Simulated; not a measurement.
The numbers below are computed, except where a source is named.
Spin polarisation of the 6d2 shell in the dubnium ion Db3+. Start: [Rn] 5f14 6d(up 1, down 1); electrons of 6d are moved from spin down to spin up, other shells keep equal spins. Code: a radial shooting solver on a logarithmic mesh with Libxc functionals. Model: scalar-relativistic Kohn-Sham, SCAN, spin-polarised, spherical densities, finite nucleus; meta-GGA in the generalised Kohn-Sham scheme; Fermi nuclear charge, rms radius of each element as measured or else 0.836 A^(1/3) + 0.57 fm.

| moment (Bohr magnetons) | E - E(0) (eV) | e(6d up) (eV) | e(6d down) (eV) | 5f down minus up (eV) | 6p down minus up (eV) | 6s down minus up (eV) |
|---|---|---|---|---|---|---|
| 0 | 0.000 | -27.511 | -27.511 | 0.000 | 0.000 | 0.000 |
| 0.5 | -0.056 | -27.725 | -27.280 | 0.071 | 0.254 | 0.138 |
| 1 | -0.223 | -27.924 | -27.026 | 0.142 | 0.510 | 0.277 |
| 1.5 | -0.506 | -28.110 | -26.737 | 0.214 | 0.770 | 0.418 |

At moment 1.5 the spin-polarisation energy is -0.506 eV and the 6d exchange splitting 1.373 eV, that is 0.915 eV per Bohr magneton; E = -I m^2/4 would give I = 0.900 eV.

Run times: 5 timed runs behind this took 0.22 to 0.23 s of wall time each (median 0.23 s), on one thread (processor not recorded).
